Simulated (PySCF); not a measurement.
Structure problem from calculated spectra and properties.

Formula: C6H4F2.

- Couplings: largest of the computed one-bond spin–spin couplings (means over like bonds): 19F–13C -311.8 (×2), 13C–1H +171.4 (×4), 13C–13C +76.7 (×4), 13C–13C +66.0 (×2) Hz [B3LYP/pcJ-1, spin–dipole term left out for some pairs]
- UV, first state: lowest singlet excitation: 5.15 eV (241 nm, f = 0.036) [TDDFT B3LYP/def2-SVPD]
- Triplet: lowest triplet excitation (Tamm–Dancoff): 4.13 eV [TDA B3LYP/def2-SVPD]
- 13C NMR: chemical shifts (computed TMS as zero) by class: 165.8 (2 C), 121.8 (4 C) ppm [GIAO PBE0/pcSseg-1]
- Valence photoelectron: vertical ionisation energy: 9.22 eV [ΔSCF B3LYP/def2-SVPD]
- Dipole: 0.00 D [B3LYP/def2-SVPD]
- XPS: C1s 290.9 (×4), C1s 292.9 (×2), F1s 693.2 (×2) eV [ΔSCF SCAN, pcX-2 on the ionised atom, pcseg-1 elsewhere, spin-free X2C]
- Rotational structure: rotational constants A, B, C: 5.668, 1.428, 1.141 GHz [PBE0-D3(BJ)/def2-SVP]
- UV, strongest line: among the 10 lowest singlet transitions: S4 at 7.01 eV (177 nm, f = 0.543) [TDDFT B3LYP/def2-SVPD]
- 1H NMR: chemical shifts (computed TMS as zero) by class: 7.12 (4 H) ppm [GIAO PBE0/pcSseg-1]

Gas-phase values; electronic properties from PySCF, density fitting. Levels stand in brackets. Isolated species at its PBE0-D3(BJ)/def2-SVP geometry, gas phase. NMR values are class means; diastereotopic atoms form classes of their own.

Task: What is the compound? Reason from the data.

Result: Numbering: `[F:1][c:2]1[cH:3][cH:4][c:5]([F:6])[cH:7][cH:8]1`. Its formula, C6H4F2, gives 4 degrees of unsaturation: 1 ring and 3 π bonds in the structure found (Kekulé form). 6 carbons fall into 2 classes; from least to most shielded: aromatic C–F carbon [C2/C5] (165.8 ppm, 2 C), aromatic CH carbon [C3/C4/C7/C8] (121.8 ppm, 4 C). All hydrogens form one class (7.12 ppm): aromatic hydrogen. The couplings run between: -311.8 Hz, aryl fluorine [F1] and aromatic C–F carbon [C2] (with 1 like pair); +171.4 Hz, aromatic CH carbon [C3] and its hydrogen (with 3 like pairs); +76.7 Hz, aromatic C–F carbon [C2] and aromatic CH carbon [C3] (with 3 like pairs); +66.0 Hz, aromatic CH carbon [C3] and aromatic CH carbon [C4] (with 1 like pair). The core levels belong to: C1s 290.9 eV, aromatic CH carbon [C3/C4/C7/C8]; C1s 292.9 eV, aromatic C–F carbon [C2/C5]; F1s 693.2 eV, aryl fluorine [F1/F6]. The hole state at 292.9 eV has ⟨S²⟩ = 0.82 against 0.75, so that value is less sure. S1 is mainly HOMO→LUMO (weight 0.80); the largest Löwdin shares of the orbital it empties are 0.20 on each of 2 atoms of one kind (aromatic C–F carbon) and 0.10 on each of 2 atoms of one kind (aryl fluorine), of the orbital it fills 0.19 on each of 4 atoms of one kind (aromatic CH carbon). The vanishing dipole is forced by symmetry. The optimised geometry has point group D2h and is an asymmetric top. Structure: `FC1=CC=C(F)C=C1`. Computed isomers that give other values at the same levels: `Fc1ccccc1F` (13C chemical shifts (computed TMS as zero) by class: 158.5 (2 C), 129.1 (2 C), 122.9 (2 C) ppm); `Fc1cccc(F)c1` (13C chemical shifts (computed TMS as zero) by class: 171.3 (2 C), 136.2 (1 C), 115.7 (2 C), 108.6 (1 C) ppm); `C#CC1=C[C@H]1C(F)F` (lowest singlet excitation: 4.66 eV (266 nm, f = 0.001)). The assignments are read from this structure; whether some other isomer fits the data as well wasn't checked.

Run times: 8 timed runs behind this (inputs of 12 atoms) took 12 to 60 s of wall time each (median 26 s), on one thread of Arm Neoverse N1 (where recorded). Among them: PBE0/pcSseg-1 NMR shielding (3 runs), 12 to 15 s each; PBE0-D3(BJ)/def2-SVP geometry optimisation, 29 s; B3LYP/pcJ-1 indirect spin-spin coupling, 43 s; TDDFT B3LYP/def2-SVPD (2 runs), 48 to 60 s each. The times give a sense of scale, and aren't a controlled comparison. Some hosts were shared, so the times are rough.
